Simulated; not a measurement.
Ra2+, 86 electrons, occupied as [Rn]. Method: scalar-relativistic Kohn-Sham, PBEsol, spin-polarised, spherical densities, point nucleus; hard spherical wall at 2 bohr; computed with a radial shooting solver on a logarithmic mesh with Libxc functionals.

Normalised radial functions P(r) = r R(r), r in bohr:

r	5f
0.0009617	0.0000
0.001242	0.0000
0.001618	0.0000
0.002089	0.0000
0.002699	0.0000
0.003515	0.0000
0.00454	0.0000
0.005864	0.0000
0.007636	0.0000
0.009864	0.0001
0.01284	0.0003
0.01659	0.0007
0.02143	0.0016
0.02791	0.0040
0.03605	0.0092
0.04657	0.0205
0.06064	0.0444
0.07833	0.0880
0.102	0.1639
0.1318	0.2713
0.1702	0.3976
0.2216	0.5017
0.2863	0.5071
0.3727	0.3481
0.4815	0.0242
0.622	-0.4026
0.8099	-0.8219
1.046	-1.0683
1.351	-1.0237
1.76	-0.4742

5f (empty): eigenvalue 54.801 eV, 1 radial node at r = 0.489 bohr, <r> = 1.14 bohr, 90 % of the charge inside 1.57 bohr.

Cost: the calculation behind this took 0.41 s on one thread (processor not recorded).
